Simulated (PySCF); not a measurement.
Al(H)2(Cl)(OMe2) (C₂H₈AlClO), SMILES COC.[AlH2][Cl] (of its parts, which are bonded in the computed structure), neutral, multiplicity 1.

Geometry optimised at ωB97X-D3(BJ)/def2-SVP. The structure was generated by enumeration; whether it is a known compound was not checked.

Method: HF/def2-TZVP run with PySCF.

Computed frontier levels, gap, dipole moment and polarisability:
```yaml
highest_occupied_level: -10.68 eV
lowest_empty_level: 2.94 eV
orbital_gap: 13.62 eV
dipole_moment: 6.27 D
quadrupole, principal values (traceless, Buckingham form, about the centre of nuclear charge): -6.35, -0.28, 6.64 D·Å
mean_static_polarisability: 63.5 bohr³ (9.40 Å³)
polarisability_principal_values: 57.9, 63.1, 69.4 bohr³
```
